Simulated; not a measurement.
C5H6Cl3NZr⁺, that is Zr(C5H4NH2)Cl3 with one electron fewer. Total charge 1; doublet. Geometry PBE-D4/def2-SVP, that of the neutral singlet; atoms count from 1.

Cartesian coordinates in Å:
```
Zr 0.353 -0.773 1.218
C 0.301 0.656 -0.877
N 1.470 1.199 -1.366
C -0.235 -0.637 -1.196
C -1.461 -0.804 -0.475
C -1.667 0.353 0.320
C -0.570 1.247 0.097
H 1.898 1.941 -0.812
H 2.148 0.548 -1.763
H 0.212 -1.359 -1.888
H -2.108 -1.689 -0.508
H -2.502 0.523 1.010
H -0.426 2.225 0.572
Cl -0.982 -2.049 2.706
Cl 1.501 0.841 2.543
Cl 2.067 -2.224 0.420
```

In the def2 sets Zr takes a core potential; there is no spin–orbit coupling.

Question: Estimate the Mulliken populations from the PBE0/def2-TZVP orbitals of the program.

Answer: 
```csv
atom,charge (e),spin (α − β),d electrons
Zr1,0.96,0.05,2.08
C2,0.15,0.16,–
N3,-0.26,0.38,–
C4,-0.18,0.03,–
C5,-0.11,0.14,–
C6,-0.11,0.14,–
C7,-0.18,0.03,–
H8,0.31,-0.01,–
H9,0.31,-0.01,–
H10,0.23,0.00,–
H11,0.22,-0.01,–
H12,0.22,-0.01,–
H13,0.23,0.00,–
Cl14,-0.24,0.08,–
Cl15,-0.28,0.01,–
Cl16,-0.28,0.02,–
```
Mulliken values depend strongly on the basis.

Question: Where does the spin sit?

Answer: Summed by element: Zr 0.05, C 0.50, N 0.38, H -0.03, Cl 0.11, of 1 unpaired in all. Largest on single atoms: N3 0.38, C2 0.16, C6 0.14.

Question: And the Mayer bond orders between heavy atoms (over 0.3)?

Answer: Zr1–C4 0.31 (2.49 Å); Zr1–C7 0.31 (2.49 Å); Zr1–Cl14 1.20 (2.37 Å); Zr1–Cl15 1.17 (2.38 Å); Zr1–Cl16 1.17 (2.38 Å); C2–N3 1.39 (1.38 Å); C2–C4 1.11 (1.43 Å); C2–C7 1.11 (1.43 Å); C4–C5 1.36 (1.43 Å); C5–C6 1.14 (1.42 Å); C6–C7 1.36 (1.43 Å).
